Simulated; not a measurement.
Steps of a relaxation of `[CH3][AlH-]([CH3])[OH+][SiH3]` with RKS PBE-D4/def2-SVP.

```sh
$ dft run in.yaml --threads 4 --pin off --events-out ev --progress --plain --max-ram 11315MiB
```

```yaml
crystal:
  periodic: [false, false, false]
  atoms:
    - {symbol: C, position_ang: [-1.365300, 0.683700, 1.835600]}
    - {symbol: Al, position_ang: [-0.010000, 0.383900, 0.459200]}
    - {symbol: C, position_ang: [0.885700, -1.322200, 0.885600]}
    - {symbol: O, position_ang: [-0.720300, 0.284900, -1.203800]}
    - {symbol: Si, position_ang: [0.484400, 0.339400, -2.367800]}
    - {symbol: H, position_ang: [-2.132700, -0.100500, 1.828600]}
    - {symbol: H, position_ang: [-0.916400, 0.824600, 2.827800]}
    - {symbol: H, position_ang: [-1.909300, 1.685400, 1.568300]}
    - {symbol: H, position_ang: [1.050700, 1.605500, 0.539500]}
    - {symbol: H, position_ang: [0.388900, -2.165800, 0.436800]}
    - {symbol: H, position_ang: [1.953300, -1.282300, 0.550800]}
    - {symbol: H, position_ang: [0.939200, -1.463100, 2.015700]}
    - {symbol: H, position_ang: [-1.180500, -0.628400, -1.273700]}
    - {symbol: H, position_ang: [1.390000, -0.763700, -2.140000]}
    - {symbol: H, position_ang: [1.198100, 1.611800, -2.233900]}
    - {symbol: H, position_ang: [-0.078800, 0.284200, -3.684500]}
basis:
  gaussian: {orbitals: def2-SVP}
hamiltonian: {xc: pbe, dispersion: d4}
relax: {f_tol: 0.03, max_steps: 200}
```

Positions (Å) and forces (eV/Å) along the path, 10 of 22 steps:

```xyz
16
step=1 energy=-18754.0500 eV
C    -1.365    0.684    1.836   -1.271    1.895   -1.383
Al   -0.010    0.384    0.459    1.396    0.544    4.166
C     0.886   -1.322    0.886    1.057    0.741    0.564
O    -0.720    0.285   -1.204   -2.802   -2.104   -0.820
Si    0.484    0.339   -2.368    2.025    0.939   -1.248
H    -2.133   -0.101    1.829   -0.376   -0.293    0.390
H    -0.916    0.825    2.828    0.122   -0.141    0.288
H    -1.909    1.685    1.568    0.515   -1.243    0.559
H     1.051    1.605    0.539    0.002    0.157   -0.686
H     0.389   -2.166    0.437   -0.301   -1.274   -0.309
H     1.953   -1.282    0.551   -0.248   -0.307   -0.058
H     0.939   -1.463    2.016   -0.295    0.124   -0.890
H    -1.181   -0.628   -1.274    0.357    1.581    0.220
H     1.390   -0.764   -2.140    0.540   -0.864    0.156
H     1.198    1.612   -2.234    0.105    0.472    0.170
H    -0.079    0.284   -3.684   -0.827   -0.228   -1.118
16
step=4 energy=-18755.1765 eV
C    -1.468    0.778    1.804   -0.067    0.028    0.135
Al    0.171    0.372    0.781   -0.231    0.190   -0.008
C     0.968   -1.408    0.984    0.126   -0.370    0.114
O    -0.569    0.195   -1.132   -0.173   -0.243    0.033
Si    0.553    0.396   -2.449   -0.176    0.056    0.012
H    -2.205   -0.053    1.772   -0.054   -0.048   -0.013
H    -1.215    0.906    2.882   -0.021    0.026   -0.058
H    -1.997    1.703    1.488    0.046   -0.011   -0.002
H     1.190    1.573    0.437    0.073    0.084   -0.111
H     0.309   -2.225    0.615   -0.023   -0.013    0.014
H     1.936   -1.512    0.449    0.033   -0.021    0.010
H     1.167   -1.648    2.055    0.020    0.023   -0.071
H    -1.300   -0.461   -1.240    0.454    0.365   -0.005
H     1.652   -0.616   -2.353   -0.008   -0.002    0.020
H     1.058    1.796   -2.368   -0.007   -0.009    0.010
H    -0.272    0.181   -3.681    0.007   -0.055   -0.077
16
step=5 energy=-18755.2005 eV
C    -1.468    0.777    1.789   -0.012    0.046    0.014
Al    0.200    0.331    0.816    0.024    0.014   -0.134
C     0.960   -1.483    1.073    0.052   -0.046    0.016
O    -0.470    0.171   -1.113   -0.157   -0.021   -0.129
Si    0.517    0.475   -2.512    0.267    0.040    0.304
H    -2.223   -0.038    1.741    0.000   -0.005   -0.008
H    -1.258    0.931    2.872   -0.003    0.003   -0.031
H    -1.955    1.707    1.426    0.008   -0.015    0.011
H     1.227    1.509    0.380    0.061    0.035    0.068
H     0.245   -2.287    0.785   -0.002    0.001    0.030
H     1.888   -1.647    0.484   -0.015   -0.005    0.005
H     1.224   -1.674    2.137   -0.008   -0.003   -0.015
H    -1.226   -0.432   -1.235   -0.057   -0.049   -0.035
H     1.705   -0.439   -2.430   -0.028    0.053   -0.076
H     0.913    1.913   -2.442   -0.040   -0.034   -0.074
H    -0.305    0.163   -3.727   -0.090   -0.015    0.053
16
step=11 energy=-18755.2684 eV
C    -1.391    0.871    1.747    0.005   -0.038    0.023
Al    0.149    0.175    0.713   -0.044    0.025   -0.025
C     0.872   -1.627    1.120    0.031   -0.093    0.077
O    -0.527   -0.042   -1.172   -0.079   -0.211   -0.121
Si    0.525    0.663   -2.381   -0.012    0.093    0.079
H    -2.217    0.127    1.820    0.040    0.039   -0.003
H    -1.097    1.111    2.794   -0.007   -0.009   -0.036
H    -1.818    1.801    1.314    0.006   -0.010   -0.003
H     1.208    1.263    0.091    0.004   -0.010    0.004
H     0.079   -2.411    1.185    0.087    0.102   -0.012
H     1.626   -1.975    0.377   -0.061    0.027    0.060
H     1.385   -1.630    2.112   -0.051   -0.012   -0.109
H    -1.072   -0.808   -1.453    0.135    0.207    0.039
H     1.932    0.162   -2.239   -0.105    0.029   -0.025
H     0.401    2.157   -2.319    0.019   -0.161   -0.014
H    -0.076    0.141   -3.665    0.034    0.021    0.066
16
step=12 energy=-18755.2725 eV
C    -1.381    0.881    1.729   -0.015   -0.005   -0.029
Al    0.130    0.144    0.686    0.057   -0.073    0.065
C     0.871   -1.638    1.150   -0.049   -0.014   -0.055
O    -0.529   -0.108   -1.195    0.112    0.092    0.015
Si    0.515    0.700   -2.352   -0.045   -0.115    0.068
H    -2.214    0.151    1.837    0.017    0.020   -0.007
H    -1.063    1.145    2.761    0.010   -0.004   -0.011
H    -1.801    1.805    1.278   -0.015   -0.001    0.006
H     1.205    1.211    0.044   -0.057    0.003   -0.051
H     0.071   -2.406    1.247    0.025    0.000    0.002
H     1.602   -2.014    0.400   -0.019    0.012    0.020
H     1.401   -1.623    2.127   -0.001    0.021    0.009
H    -1.043   -0.873   -1.516    0.003    0.026   -0.018
H     1.923    0.218   -2.261    0.052    0.001    0.028
H     0.356    2.176   -2.240   -0.027    0.017    0.002
H    -0.065    0.208   -3.652   -0.049    0.018   -0.043
16
step=13 energy=-18755.2753 eV
C    -1.375    0.883    1.718    0.010    0.015    0.002
Al    0.134    0.129    0.689   -0.009   -0.038   -0.049
C     0.871   -1.651    1.164   -0.012    0.046   -0.047
O    -0.516   -0.119   -1.190    0.055    0.022   -0.016
Si    0.519    0.710   -2.339   -0.061   -0.069    0.132
H    -2.208    0.157    1.839    0.003   -0.002   -0.001
H    -1.054    1.162    2.745   -0.006    0.002    0.003
H    -1.796    1.800    1.254    0.000   -0.005    0.001
H     1.171    1.195   -0.014    0.035    0.015    0.036
H     0.071   -2.417    1.270   -0.015   -0.011    0.004
H     1.597   -2.031    0.414    0.009   -0.004   -0.003
H     1.404   -1.628    2.137    0.017    0.008    0.037
H    -1.037   -0.872   -1.524   -0.047   -0.021   -0.045
H     1.930    0.235   -2.261    0.053    0.002   -0.007
H     0.341    2.182   -2.215    0.000    0.063   -0.010
H    -0.074    0.242   -3.643   -0.031   -0.023   -0.036
16
step=14 energy=-18755.2789 eV
C    -1.376    0.878    1.698    0.010   -0.002    0.000
Al    0.125    0.093    0.682    0.049    0.038   -0.067
C     0.883   -1.667    1.182   -0.005    0.033    0.009
O    -0.506   -0.142   -1.201   -0.005   -0.007    0.079
Si    0.517    0.720   -2.327    0.005    0.005   -0.042
H    -2.215    0.163    1.842   -0.003    0.002    0.004
H    -1.043    1.178    2.716   -0.015    0.001   -0.007
H    -1.791    1.789    1.215    0.001   -0.012    0.007
H     1.180    1.160   -0.010   -0.026   -0.035    0.011
H     0.101   -2.447    1.308    0.004   -0.008    0.001
H     1.621   -2.046    0.444   -0.011    0.000    0.010
H     1.413   -1.598    2.157    0.003   -0.020    0.000
H    -1.114   -0.812   -1.563   -0.031   -0.023   -0.033
H     1.932    0.245   -2.273    0.006    0.015   -0.003
H     0.338    2.194   -2.187    0.011   -0.002   -0.009
H    -0.088    0.271   -3.640    0.009    0.014    0.038
16
step=18 energy=-18755.2809 eV
C    -1.367    0.879    1.680    0.008    0.002   -0.009
Al    0.120    0.068    0.661   -0.009   -0.008    0.023
C     0.888   -1.672    1.204   -0.002    0.013   -0.022
O    -0.511   -0.175   -1.202    0.014    0.003   -0.021
Si    0.522    0.739   -2.291    0.027    0.007    0.029
H    -2.204    0.165    1.839   -0.001   -0.004   -0.001
H    -1.032    1.195    2.692    0.002    0.002    0.006
H    -1.787    1.780    1.186   -0.002    0.002   -0.002
H     1.158    1.117   -0.087    0.002   -0.002    0.007
H     0.104   -2.447    1.349   -0.007   -0.005    0.002
H     1.616   -2.069    0.466    0.005   -0.003    0.000
H     1.426   -1.593    2.174    0.008    0.005    0.015
H    -1.139   -0.806   -1.600   -0.008    0.004   -0.007
H     1.945    0.275   -2.273   -0.048    0.013   -0.016
H     0.332    2.214   -2.149    0.000   -0.034   -0.007
H    -0.094    0.308   -3.605    0.010    0.004    0.002
16
step=21 energy=-18755.2818 eV
C    -1.361    0.880    1.662   -0.002   -0.004   -0.005
Al    0.113    0.039    0.651    0.001   -0.001    0.008
C     0.894   -1.683    1.226   -0.005   -0.002    0.002
O    -0.506   -0.205   -1.211   -0.035   -0.040   -0.029
Si    0.521    0.754   -2.269   -0.012   -0.002   -0.005
H    -2.201    0.172    1.838    0.003    0.006    0.000
H    -1.021    1.214    2.666    0.000   -0.001   -0.005
H    -1.779    1.772    1.150    0.000   -0.001    0.003
H     1.154    1.076   -0.120    0.000    0.001    0.001
H     0.116   -2.462    1.386    0.008    0.005   -0.001
H     1.627   -2.089    0.496   -0.002   -0.001    0.004
H     1.430   -1.577    2.195   -0.004   -0.001   -0.007
H    -1.167   -0.788   -1.633    0.034    0.033    0.031
H     1.942    0.296   -2.294    0.010   -0.002   -0.003
H     0.320    2.224   -2.107    0.000    0.009    0.001
H    -0.105    0.353   -3.591    0.003    0.002    0.005
16
step=22 energy=-18755.2820 eV
C    -1.360    0.879    1.654   -0.002   -0.001    0.002
Al    0.114    0.031    0.650    0.000    0.003   -0.003
C     0.895   -1.688    1.232    0.002    0.000    0.010
O    -0.501   -0.213   -1.213   -0.020   -0.022   -0.019
Si    0.518    0.759   -2.266    0.015    0.008   -0.009
H    -2.201    0.175    1.835    0.004    0.004    0.000
H    -1.018    1.220    2.656   -0.003    0.000   -0.004
H    -1.776    1.770    1.137    0.001   -0.002    0.002
H     1.157    1.066   -0.123   -0.003   -0.004    0.001
H     0.119   -2.467    1.396    0.005    0.006   -0.001
H     1.629   -2.095    0.506   -0.002   -0.001    0.003
H     1.430   -1.575    2.201   -0.004   -0.004   -0.009
H    -1.172   -0.783   -1.636    0.019    0.017    0.020
H     1.942    0.305   -2.304   -0.011    0.005    0.003
H     0.314    2.229   -2.095    0.000   -0.010    0.001
H    -0.113    0.365   -3.587   -0.001    0.003    0.003
```

Run time 39 s (4 threads of an Arm Neoverse V2 on a shared host); peak host memory 0.19 GiB.
